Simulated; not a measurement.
Rg, 111 electrons, occupied as [Rn] 5f14 6d10 7s1 (a chosen configuration; the ground configuration is not known). Method: Dirac Kohn-Sham, exchange-only B88, spin-unpolarised, spherical densities, finite nucleus; Fermi nuclear charge, rms radius 6.05 fm (estimated from 0.836 A^(1/3) + 0.57 fm); computed with a radial shooting solver on a logarithmic mesh with Libxc functionals.

Spin-orbit splittings of the eigenvalues, e(l+1/2) - e(l-1/2), with zeta = 2 splitting/(2l+1) and mean radii in bohr:

| shell | occ. | splitting (eV) | zeta (eV) | <r> j=l-1/2 | <r> j=l+1/2 |
|---|---|---|---|---|---|
| 2p | 6 | 10300 | 6867 | 0.03187 | 0.04508 |
| 3p | 6 | 2484 | 1656 | 0.1003 | 0.1239 |
| 3d | 10 | 429.6 | 171.8 | 0.1056 | 0.1120 |
| 4p | 6 | 704.6 | 469.8 | 0.2284 | 0.2715 |
| 4d | 10 | 115.0 | 45.98 | 0.2630 | 0.2745 |
| 4f | 14 | 33.68 | 9.622 | 0.2540 | 0.2593 |
| 5p | 6 | ? | ? | 0.4698 | 0.5552 |
| 5d | 10 | 28.47 | 11.39 | 0.5888 | 0.6147 |
| 5f | 14 | 5.824 | 1.664 | 0.7235 | 0.7414 |
| 6p | 6 | 39.96 | 26.64 | 1.023 | 1.267 |
| 6d | 10 | 2.701 | 1.081 | 1.771 | 1.966 |

Estimate the 5p splitting.

Answer. 200.0 eV (zeta = 133.3 eV).

Timing: the run behind this took 0.17 s of wall time on one thread (processor not recorded).
